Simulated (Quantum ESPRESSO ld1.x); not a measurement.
Species: Np II. Configuration: [Rn] 5f4 7s1 7d1 (not the ground configuration). All-electron calculation, Dirac Kohn-Sham, PBE, spin-unpolarised, spherical densities, point nucleus; open shells are shared between the two j in proportion to 2j + 1. Program: ld1.x of Quantum ESPRESSO 7.5.

X-ray form factor f0, the Fourier transform of the density (f0(0) = 92):

| sin(theta)/lambda (1/angstrom) | f0 (electrons) |
|---|---|
| 0.05 | 90.099 |
| 0.1 | 86.689 |
| 0.15 | 82.646 |
| 0.2 | 78.158 |
| 0.25 | 73.689 |
| 0.3 | 69.471 |
| 0.4 | 62.079 |
| 0.5 | 55.972 |
| 0.6 | 50.800 |
| 0.8 | 42.395 |
| 1 | 35.958 |
| 1.25 | 29.745 |
| 1.5 | 24.814 |
| 2 | 18.033 |

The calculation behind this needed 0.97 s of wall time on one thread (processor not recorded).
